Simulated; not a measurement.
Reactions of ClH$_{3}$OSn (`[OH][SnH2][Cl]`).

Computed with an electronic-structure code on PBE0-D4/def2-TZVP structures; ΔE is electronic, products minus reactants. CBS: MP2 limit from def2 TZ/QZ plus the TZ coupled-cluster correction, frozen cores. This one scheme is used for every species, atoms too. Open shells (•) are unrestricted, without spin–orbit coupling. Spin–orbit coupling would lower the free atoms: a little for Cl, O; strongly for Sn. def2 core potentials past Kr. Bonds to I, Se, Sn are less sure, by a few kJ/mol each and by 10 to 20 or more in all where they break to atoms, as the def2 sets lack core-valence functions. Scalar relativity is left out up to krypton. Each species was taken in one conformer, which may not be the lowest.

(1) Order these by ΔE at CCSD(T)/CBS, lowest first. (Best estimate.)
A. `[OH][SnH2][Cl]` + HI → `[Cl][SnH2][I]` + H₂O
B. `[OH][SnH2][Cl]` + H–F → `[OH][SnH2][F]` + HCl
C. `[OH][SnH2][Cl]` + H₂ → `[OH][SnH3]` + HCl
D. `[OH][SnH2][Cl]` + `O[SiH3]` → `[OH][SnH2][O][SiH3]` + HCl
E. `[OH][SnH2][Cl]` + `BC` → `B[CH2][SnH2][Cl]` + H₂O
F. `[OH][SnH2][Cl]` → Cl• + 3 H• + O• + Sn•
G. `[OH][SnH2][Cl]` + H₂S → `[SH][SnH2][Cl]` + H₂O
H. `[OH][SnH2][Cl]` + H₂Se → `[OH][SnH2][SeH]` + HCl

Largest T1 diagnostic: 0.014, for `[OH][SnH2][F]`.

Results:

(1) A (-93.2 kJ/mol), G (-41.7 kJ/mol), E (+2.0 kJ/mol), H (+10.7 kJ/mol), B (+35.5 kJ/mol), D (+47.2 kJ/mol), C (+84.8 kJ/mol), F (+1694.5 kJ/mol).

Wall-clock times of runs on species here (2 to 10 atoms): PBE0-D4/def2-TZVP relaxation (17 runs), 0.15 s to 2.1 min each; PBE0-D4/def2-TZVP vibrational analysis (16 runs), 0.15 s to 2.2 min each. They ran on 2 to 4 threads of various AMD EPYC and Arm Neoverse processors (where recorded). Some hosts were shared, so the times are rough. The program was a development build.
